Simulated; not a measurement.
Geometry (Å), basis def2-TZVPD:
```xyz
2

Be     0.00000     0.00000    -0.88442
O      0.00000     0.00000     0.44221
```

Output of a run of the program:

```
WARN dft: RAYON_NUM_THREADS=1 ignored (pool sized by the plan → 1); use --threads N
Functional definition: B3LYP
integrals: 0.01 GiB planned
341 factors; their error is unknown
mean field: 0.13 GiB planned
mean field evaluation 1: about -2443.7228 eV, gradient 2.7e1 eV
mean field evaluation 2: about -2438.5427 eV, gradient 4.5e1 eV
mean field evaluation 4: about -2446.2210 eV, gradient 3.5e-1 eV
mean field evaluation 8: about -2446.2238 eV, gradient 3.7e-3 eV
mean field evaluation 16: about -2446.2143 eV, gradient 1.6e0 eV
mean field -2446.22375100 eV, -89.8970647392 hartree, gradient 2.1e-5 eV, S^2 2.001856; 1 other end points of the search recorded, 0 dependent functions left out
reference -2446.22394805 eV, -89.8970719805 hartree; 7, 5 occupied and 55, 57 virtual orbitals, 341 factors
Total energy: -2446.22394805 eV, -89.8970719805 hartree
```

Task: Write an input that produces this run.

Result: This is not unique; one that fits is 
Input:
```yaml
crystal:
  periodic: [false, false, false]
  atoms:
    - {symbol: Be, position_ang: [-0.00000000, -0.00000000, -0.88442103]}
    - {symbol: O, position_ang: [0.00000000, 0.00000000, 0.44221052]}
basis:
  gaussian:
    orbitals: def2-TZVPD
hamiltonian:
  xc: {name: B3LYP}
magnetization: {spin_polarized: true, initial_magnetization: 2}
```
